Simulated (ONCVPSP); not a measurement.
How hard is this bromine ONCV potential?

* Element: Br (Z = 35)
* Generator: ONCVPSP 4.0.1
* Type: optimised norm-conserving Vanderbilt (ONCV)
* Functional: LDA (Perdew-Zunger)
* Relativity: scalar-relativistic
* Frozen core: [Ne]
* Valence charge: 25
* Reference configuration: 3s2 3p6 3d10 4s2 4p5
* Partial waves: 3s+4s: rc 1.00 bohr, ncon 4, nbas 8, qcut 14.8 1/bohr, 2 projectors; 3p+4p: rc 0.90 bohr, ncon 4, nbas 7, qcut 15.8 1/bohr, 3 projectors, debl 1.1 Ha; 3d: rc 0.55 bohr, ncon 4, nbas 7, qcut 19.9 1/bohr, 2 projectors, debl 1.4 Ha
* Local potential: polynomial inside 0.35 bohr (lpopt 5, dvloc0 0 Ha)
* Core correction: none

In the d channel the program set the typed energies aside and used -2.462, 0.250 Ha.

Q: For each optimised wave give the share of its norm inside rc, the residual kinetic energy above qcut (Ha) and the cutoffs (Ha) for errors of 10, 1, 0.1 and 0.01 mHa per electron.

A:

| wave | norm inside rc | residual KE | 10 mHa | 1 mHa | 0.1 mHa | 0.01 mHa |
| --- | --- | --- | --- | --- | --- | --- |
| 3s | 0.970 | 6.8e-08 | 49.5 | 66.8 | 79.5 | 90.4 |
| 4s | 0.101 | 2.1e-07 | 43.4 | 65.6 | 80.9 | 93.2 |
| 3p | 0.921 | 2.3e-07 | 64.6 | 80.8 | 95.5 | 107.4 |
| 4p | 0.040 | 3.8e-08 | 48.2 | 65.9 | 81.2 | 94.7 |
| p projector 3 | 0.024 | 2.5e-08 | 44.7 | 62.6 | 78.1 | 92.1 |
| 3d | 0.527 | 1.2e-02 | 204.0 | 519.0 | 613.1 | 959.0 |
| d projector 2 | 0.011 | 3.7e-04 | 132.7 | 181.4 | 228.4 | 513.5 |

The occupied waves need 519 Ha and 613 Ha for 1 and 0.1 mHa.

Run time: the ONCVPSP run behind this took 5.5 s on one thread (processor not recorded).
